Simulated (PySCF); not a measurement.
Isomers of C4H9NSi, one GFN2-xTB conformer each. Single-point energies are computed at PBE0/pcSseg-1 (PySCF, gas phase, no added dispersion term), electronic only.

Problem. Rank them by PBE0/pcSseg-1 energy, lowest first (kJ/mol).
A. `[CH2:1]=[C:2]([SiH3:3])/[CH:4]=[N:5]\[CH3:6]` with C1–C2–C4–N5 65°
B. `[CH:1]#[C:2][SiH2:3][N:4]([CH3:5])[CH3:6]` with C2–Si3–N4–C5 -42°
C. `[CH2:1]=[N:2][SiH2:3][CH:4]1[CH2:5][CH2:6]1` with C1–N2–Si3–C4 -123°, N2–Si3–C4–C5 119°
D. `[CH:1]#[C:2][C@@H:3]([CH3:4])[NH:5][SiH3:6]` with C2–C3–N5–Si6 86°
E. `[SiH3:1]/[N:2]=[CH:3]/[CH:4]1[CH2:5][CH2:6]1` with N2–C3–C4–C5 -146°
F. `[CH:1]#[C:2][Si:3]([CH3:4])([CH3:5])[NH2:6]` with C2–Si3–N6–H -69° and 69°

Solution. F (0.0), E (97.3), C (108.0), B (150.7), A (157.6), D (172.3).

As drawn, the lowest has an Si–C bond, which the highest lacks. Neighbours about 10 kJ/mol apart or less (C#C[SiH2]N(C)C and C=C([SiH3])/C=N\C) can change places with a better method, another conformer or zero-point energy. GFN2-xTB itself gives, in the same order: 145.3, 0.0, 70.2, 97.5, 107.8, 68.4. GFN2-xTB puts [SiH3]/N=C/C1CC1 lowest instead; measured from each level's own lowest isomer, the values differ by up to 145.3 kJ/mol (C#C[Si](C)(C)N: 145.3 against 0.0).

Problem. Which frontier levels, dipoles and rotational constants go with these structures?

Solution. 
```csv
SMILES,"HOMO (eV, PBE0/pcSseg-1)",LUMO (eV),dipole (D),"A, B, C (MHz)"
C#C[Si](C)(C)N,-7.35,0.44,0.76,"3233, 1996, 1892"
[SiH3]/N=C/C1CC1,-6.82,-0.40,2.04,"13045, 1084, 1069"
C=N[SiH2]C1CC1,-6.88,-0.69,1.23,"7762, 1464, 1367"
C#C[SiH2]N(C)C,-6.36,-0.06,0.84,"5512, 1772, 1433"
C=C([SiH3])/C=N\C,-6.89,-0.87,1.88,"4913, 1696, 1502"
C#C[C@@H](C)N[SiH3],-6.97,0.54,0.72,"4130, 1844, 1366"
```

Cost: 6 timed runs behind this (PBE0/pcSseg-1 NMR shielding; inputs of 15 atoms) took 15 to 71 s of wall time each (median 36 s), on one thread of various Arm Neoverse and Intel Xeon processors (where recorded). Some hosts were shared with other jobs, which can slow a run.
